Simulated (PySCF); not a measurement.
Core levels of SMILES C(CC)C(=O)I, C4H7IO

Molfile (atoms numbered from 1):
```
C4H7IO
     RDKit          3D

 13 12  0  0  0  0  0  0  0  0999 V2000
   -1.4052   -0.4667    0.7124 C   0  0  0  0  0  0  0  0  0  0  0  0
   -0.7266    0.6293   -0.0944 C   0  0  0  0  0  0  0  0  0  0  0  0
    0.7951    0.5686   -0.0696 C   0  0  0  0  0  0  0  0  0  0  0  0
    1.3646   -0.6094   -0.8067 C   0  0  0  0  0  0  0  0  0  0  0  0
    0.7921   -1.4517   -1.3974 O   0  0  0  0  0  0  0  0  0  0  0  0
    3.5843   -0.6414   -0.7153 I   0  0  0  0  0  0  0  0  0  0  0  0
   -1.0879   -0.4406    1.7673 H   0  0  0  0  0  0  0  0  0  0  0  0
   -2.4987   -0.3498    0.6924 H   0  0  0  0  0  0  0  0  0  0  0  0
   -1.1695   -1.4631    0.3109 H   0  0  0  0  0  0  0  0  0  0  0  0
   -1.0219    1.6175    0.2947 H   0  0  0  0  0  0  0  0  0  0  0  0
   -1.0695    0.5967   -1.1413 H   0  0  0  0  0  0  0  0  0  0  0  0
    1.2555    1.4628   -0.5221 H   0  0  0  0  0  0  0  0  0  0  0  0
    1.1950    0.5288    0.9581 H   0  0  0  0  0  0  0  0  0  0  0  0
  1  2  1  0
  2  3  1  0
  3  4  1  0
  4  5  2  0
  4  6  1  0
  1  7  1  0
  1  8  1  0
  1  9  1  0
  2 10  1  0
  2 11  1  0
  3 12  1  0
  3 13  1  0
M  END
```

Level of theory for the core levels: PBE0/pcJ-1 (dyall-v2z on I), no solvent, finite nuclei, PBE0-D3(BJ)/def2-SVP geometry (PySCF 2.14 with density-fitted X2C routines).

Spinor energies are not binding energies: they lack relaxation and carry the functional's self-interaction error, while the splittings of deep shells compare well with spectra.

Question: List the spinor energies −ε of I6 between 25 eV and 9 keV with their spin–orbit splittings (two-component X2C with spin–orbit coupling (screened-nuclear two-electron part)).

Answer: 
```tsv
shell	−ε (eV)	splitting (eV)
2s	5125.9	
2p1/2	4805.7	298.19
2p3/2	4507.5	
3s	1044.9	
3p1/2	912.4	56.70
3p3/2	855.7	
3d3/2	623.0	11.76
3d5/2	611.2	
4s	187.35	
4p1/2	140.54	11.09
4p3/2	129.45	
4d3/2	53.75	1.76
4d5/2	51.99
```

Question: What binding energies does ΔSCF with one localised hole give?

Answer: 
```tsv
atom	line	binding energy (eV)	−ε less binding energy (eV)	partner line (eV)
I6	3d5/2	623.39	-12.19	3d3/2 635.15
```

−ε falls short of the binding energy where the functional's self-interaction lifts the orbital by more than relaxation lowers the ion. The partner line adds the orbital splitting. Absolute values are off by a few eV, shifts between compounds are better.

Timing: the PySCF run behind this (13 atoms in its input) needed 2.1 min on one thread of Intel Xeon 6975P-C, with a peak memory of 1.6 GiB. The host was shared with other jobs.
